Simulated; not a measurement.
All-electron atom: Tc in [Kr] 4d5 5s2. All-electron calculation, scalar-relativistic Kohn-Sham, r2SCAN, spin-polarised, spherical densities, finite nucleus; open shells are filled with parallel spins first (spin-orbit coupling, left out, can overturn this in heavy ions); meta-GGA in the generalised Kohn-Sham scheme; Fermi nuclear charge, rms radius 4.4112 fm. Program: a radial shooting solver on a logarithmic mesh with Libxc functionals.

Radial electron density D(r) = 4 pi r^2 rho(r):

```
   r/bohr * D(r) (the largest magnitude, 65.7, reaches the edge; | marks zero)
 0.002478 |   *
 0.003332 |     *
 0.004516 |         *
 0.006071 |              *
 0.008228 |                     *
  0.01106 |                              *
  0.01499 |                                      *
  0.02016 |                                            *
  0.02732 |                                            *
  0.03673 |                                        *
  0.04978 |                                      *
  0.06692 |                                           *
   0.0907 |                                                      *
   0.1219 |                                                      *
   0.1653 |                                         *
   0.2222 |                                   *
   0.3011 |                                          *
   0.4049 |                                      *
   0.5487 |                   *
   0.7377 |          *
   0.9998 |          *
    1.344 |       *
    1.822 |   *
    2.449 | *
    3.319 |*
    4.463 *
    6.048 *
    8.132 *
    11.02 *
```

D(r) has 4 maxima, at r = 0.0240, 0.106, 0.329, 0.968 bohr, and minima at 0.0482, 0.212, 0.793 bohr, inside which lie 2.03, 11.06, 29.19 electrons.

The calculation behind this needed 0.42 s on one thread (processor not recorded).
